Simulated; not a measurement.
A nudged elastic band was laid between two geometries of Cl2GeH2 + H2S (8 atoms, charge 0, multiplicity 1).

Method: RKS PBE0-D4/def2-SVP.

| Quantity | Value |
| --- | --- |
| movable images | 5 |
| climbing image | yes |
| spring | 5.0 eV/Å² |
| optimiser | quadratic models (default) |
| start path | through a guess of the saddle point |
| force threshold | 0.05 eV/Å |
| iteration limit | 60 |
| end points | relaxed |

Image 0:

```xyz
8
Properties=species:S:1:pos:R:3
Ge -0.164 -0.353 -0.099
H -0.709 -0.165 1.313
Cl 1.926 -0.877 0.020
Cl -0.306 1.519 -1.161
H -0.846 -1.416 -0.964
S 1.358 2.217 2.286
H 1.089 2.695 1.052
H 2.262 1.340 1.798
```

Image 6:

```xyz
8
Properties=species:S:1:pos:R:3
Ge 0.619 0.472 -0.563
H -0.595 0.014 3.275
Cl 2.363 -0.433 -1.436
Cl -0.586 1.316 -2.118
H -0.173 -0.629 0.148
S 1.214 2.181 0.699
H 2.112 1.446 1.395
H -0.344 0.592 2.845
```

Question: What changes between the two ends?

Answer: Bonds broken: Ge1–H2, S6–H8. Bonds formed: Ge1–S6, H2–H8. Cl2GeH2 + H2S becomes Cl2GeH2S + H2.

Question: What energy profile does the band end with?

Answer: The run converged. The highest image is number 4 of 0 to 6, 51.3 kcal/mol above the first end and 53.5 kcal/mol above the last; the last end lies 2.2 kcal/mol below the first. Neighbouring images differ by up to 2.0 eV, so the band resolves the path poorly. A vibrational analysis at the climbing image gives one clearly imaginary mode, 1414i cm⁻¹: a first-order saddle point. The orbitals stay closed-shell, which can raise the energy where a bond breaks towards radicals; this wasn't checked here.

```
image  path coordinate (Å)  energy (kcal/mol)  Ge1–H2 (Å)  S6–H8 (Å)  Ge1–S6 (Å)
    0                 0.00                0.0        1.53       1.35        3.82
    1                 1.28                0.7        1.53       1.35        3.79
    2                 2.56                1.4        1.53       1.35        3.80
    3                 3.84                5.1        1.53       1.35        3.50
    4                 5.12               51.3        1.83       1.68        2.52
    5                 6.48                4.5        2.82       2.45        2.22
    6                 7.84               -2.2        4.05       3.09        2.21
```

Question: What is the geometry of the highest image?

Answer: 
```xyz
8
Properties=species:S:1:pos:R:3:forces:R:3
Ge 0.314 0.178 -0.019 -0.04 -0.03 0.01
H -0.367 0.185 1.676 0.00 0.02 0.00
Cl 2.314 -0.464 -0.594 0.03 0.00 -0.02
Cl -0.815 1.456 -1.341 -0.01 0.01 -0.01
H -0.419 -1.175 -0.167 0.02 0.02 0.01
S 1.207 2.201 1.179 0.01 -0.02 0.01
H 2.240 1.523 1.729 0.00 0.01 0.00
H 0.136 1.056 1.784 -0.01 0.00 0.00
```

The band took 24 iterations and about 7 core-minutes.

Time of the run: 3.5 min on 2 threads of Intel(R) Xeon(R) 6975P-C (Granite Rapids) (shared host), peak memory 0.31 GiB.
